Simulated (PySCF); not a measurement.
Ti(C5H4Me)Me3: computed shieldings and shifts

Ti(C5H4Me)Me3, C9H16Ti, point group C1.

Bonds: Ti1-C2, Ti1-C4, Ti1-C5, Ti1-C6, Ti1-C7, Ti1-C15, Ti1-C19, Ti1-C23, C2-C3, C2-C4, C2-C7, C4-C5, C5-C6, C6-C7. C3 carries H8, H9, H10; C4 carries H11; C5 carries H12; C6 carries H13; C7 carries H14; C15 carries H16, H17, H18; C19 carries H20, H21, H22; C23 carries H24, H25, H26.

GIAO calculations in PySCF on the PBE0-D3(BJ)/def2-SVP structure: isolated species, non-relativistic, equivalent atoms averaged; basis pcSseg-1 (pcSseg-2 on Ti).

Task: Give the isotropic shieldings (ppm) with B3LYP, PBE, PBE0.

Result: 
| atoms | environment | B3LYP | PBE | PBE0 |
| --- | --- | --- | --- | --- |
| Ti1 | Ti bonded to 8 C | -1444 | -1460 | -1369 |
| C2 | carbon bonded to 3 C, Ti | 42.8 | 45.5 | 50.1 |
| C5/C6 | carbon bonded to 2 C, Ti, H | 60.2 | 63.3 | 66.4 |
| C4/C7 | carbon bonded to 2 C, Ti, H | 64.9 | 68.8 | 70.8 |
| C15/C19/C23 | carbon bonded to Ti, 3 H | 120.2 | 121.8 | 125.9 |
| C3 | carbon bonded to C, 3 H | 161.2 | 161.2 | 166.7 |
| H12/H13 | hydrogen on a carbon bonded to 2 C, Ti | 25.44 | 25.25 | 25.22 |
| H11/H14 | hydrogen on a carbon bonded to 2 C, Ti | 25.59 | 25.48 | 25.34 |
| H8/H9/H10 | hydrogen on a carbon bonded to C | 29.35 | 29.16 | 29.23 |
| H16/H17/H18/H20/H21/H22/H24/H25/H26 | hydrogen on a carbon bonded to Ti | 30.18 | 29.80 | 30.10 |
| HOMO–LUMO gap (eV) | – | 5.28 | 3.50 | 5.80 |

Task: And the chemical shifts, against references computed in the same way?

Result: 
```json
{"atoms": "Ti1", "nucleus, reference": "⁴⁹Ti, TiCl4", "B3LYP": "443", "PBE": "472", "PBE0": "429"}
{"atoms": "C2", "nucleus, reference": "¹³C, TMS", "B3LYP": "136.5", "PBE": "134.5", "PBE0": "134.3"}
{"atoms": "C5/C6", "nucleus, reference": "¹³C, TMS", "B3LYP": "119.0", "PBE": "116.8", "PBE0": "118.0"}
{"atoms": "C4/C7", "nucleus, reference": "¹³C, TMS", "B3LYP": "114.4", "PBE": "111.2", "PBE0": "113.7"}
{"atoms": "C15/C19/C23", "nucleus, reference": "¹³C, TMS", "B3LYP": "59.1", "PBE": "58.2", "PBE0": "58.5"}
{"atoms": "C3", "nucleus, reference": "¹³C, TMS", "B3LYP": "18.0", "PBE": "18.9", "PBE0": "17.8"}
{"atoms": "H12/H13", "nucleus, reference": "¹H, TMS", "B3LYP": "5.94", "PBE": "5.95", "PBE0": "6.04"}
{"atoms": "H11/H14", "nucleus, reference": "¹H, TMS", "B3LYP": "5.79", "PBE": "5.72", "PBE0": "5.92"}
{"atoms": "H8/H9/H10", "nucleus, reference": "¹H, TMS", "B3LYP": "2.03", "PBE": "2.04", "PBE0": "2.03"}
{"atoms": "H16/H17/H18/H20/H21/H22/H24/H25/H26", "nucleus, reference": "¹H, TMS", "B3LYP": "1.20", "PBE": "1.39", "PBE0": "1.17"}
```

Task: Which part of the shielding of Ti1 depends on the functional?

Result: Diamagnetic: B3LYP 1609, PBE 1609, PBE0 1608 ppm; paramagnetic: B3LYP -3054, PBE -3069, PBE0 -2977 ppm. The diamagnetic part, set mainly by inner electrons, hardly moves; the paramagnetic part goes with low-lying magnetically allowed excitations and carries the spread.

The averaged H atoms aren't alike in the static structure (σ from 29 to 31 ppm); the average presumes fast exchange among these sites.

Wall times with 26 atoms in the input: B3LYP/pcSseg-1 Ti:pcSseg-2 NMR shielding, 2 min; PBE/pcSseg-1 Ti:pcSseg-2 NMR shielding, 2.6 min; PBE0/pcSseg-1 Ti:pcSseg-2 NMR shielding, 2.8 min. They ran on 2 threads of AMD EPYC 7571. Each time covers all that its run computed. The hosts were shared, so the times are rough.
